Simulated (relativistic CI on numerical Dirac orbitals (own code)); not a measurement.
## One change at a time: Np XCI

Base calculation: Dirac-Coulomb-Breit CI, orbitals from a KLI potential per configuration, model QED, unscaled Slater integrals.

Configurations in the expansion (outside the closed core 1s2): 2s, 2p, 3s, 3p, 3d, 4s, 4p, 4d, 4f, 5s, 5p, 5d, 5f, 5g, 6s, 6p, 6d. Levels of other configurations are missing.

The lowest level and the first level of each name with at least 55 % of one term (blank where a level has no safe partner in the second run):

```tsv
Level	Base (eV)	Shift (eV)
2s 2S_1/2	0.0	0.0
2p 2P°_1/2	290.5	+0.6
2p 2P°_3/2	4700.7	+0.4
3s 2S_1/2	19307.4	-0.4
3p 2P°_1/2	19382.3	-0.3
3p 2P°_3/2	20701.1	-0.3
3d 2D_3/2	20711.8	-0.5
3d 2D_5/2	21044.5	-0.5
4s 2S_1/2	25836.6	-0.5
4p 2P°_1/2	25866.1	-0.4
4p 2P°_3/2	26415.9	-0.4
4d 2D_3/2	26420.6	-0.6
4f 2F°_5/2	26562.1	-0.6
4d 2D_5/2	26562.3	-0.5
4f 2F°_7/2	26629.4	-0.6
5s 2S_1/2	28771.1	-0.5
5p 2P°_1/2	28785.6	-0.5
5p 2P°_3/2	29063.6	-0.5
5d 2D_3/2	29066.1	-0.6
5f 2F°_5/2	29138.6	-0.6
5d 2D_5/2	29138.7	-0.6
5g 2G_7/2	29173.2	-0.6
```

At this charge energies of transitions that change n are usually good to better than 1 %, and those within a shell (Δn = 0) to a few per cent.

(1) One thing was changed in a second run, which moved the levels as shown. Which?
A. configuration mixing switched off
B. QED terms removed
C. non-relativistic limit
D. P86 correlation estimate
E. Breit term removed
F. one mean potential for all configurations

## Answers

(1) F. One mean potential for all configurations. One potential for all configurations removes the relaxation of the orbitals, which moves whole configurations and changes the integrals a little.

Timing: of two timed runs behind this, the shorter took 0.65 s of wall time and the longer 0.74 s, on one thread (processor not recorded).
